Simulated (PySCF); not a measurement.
C3H3BFNO, SMILES N#C[C@@H]1COB1F. Heavy atoms are numbered as in [N:1]#[C:2][C@@H:3]1[CH2:4][O:5][B:6]1[F:7]. Hydrogens are named by the atom that carries them.

Geometry optimised at B3LYP-D3(BJ)/def2-SVP. The structure was generated by enumeration; whether it is a known compound was not checked.

Computed with PBE0/def2-TZVP in PySCF.

ESP charges are fitted to the potential on shells at 1.4 to 2.0 van der Waals radii. Atomic charges (e), one atom of each kind:

| atom | IAO | meta-Löwdin | Löwdin | Mulliken | ESP fit |
|---|---|---|---|---|---|
| N1 | -0.25 | -0.23 | 0.06 | -0.01 | -0.47 |
| C2 | 0.14 | 0.10 | -0.18 | -0.30 | 0.42 |
| C3 (CH) | -0.36 | -0.28 | -0.15 | -0.08 | -0.59 |
| C4 (CH2) | -0.03 | 0.03 | -0.15 | -0.04 | 0.16 |
| O5 | -0.43 | -0.39 | 0.37 | -0.25 | -0.45 |
| B6 | 0.68 | 0.59 | -0.80 | 0.48 | 0.79 |
| F7 | -0.29 | -0.27 | 0.37 | -0.23 | -0.29 |
| H on C3 | 0.20 | 0.17 | 0.20 | 0.15 | 0.22 |
| H on C4 | 0.17 | 0.14 | 0.14 | 0.14 | 0.10 |

Give the Mayer and Wiberg (Löwdin basis) orders of the bonds. (An estimate is asked for; the answer gives what the named calculation found.)


```json
[
 {"bond": "N1–C2", "Mayer": "3.06", "Wiberg": "3.30"},
 {"bond": "C2–C3", "Mayer": "1.00", "Wiberg": "1.27"},
 {"bond": "C3–C4", "Mayer": "0.99", "Wiberg": "1.07"},
 {"bond": "C4–O5", "Mayer": "0.94", "Wiberg": "1.25"},
 {"bond": "C3–B6", "Mayer": "0.91", "Wiberg": "1.03"},
 {"bond": "O5–B6", "Mayer": "1.33", "Wiberg": "1.86"},
 {"bond": "B6–F7", "Mayer": "1.22", "Wiberg": "2.12"}
]
```
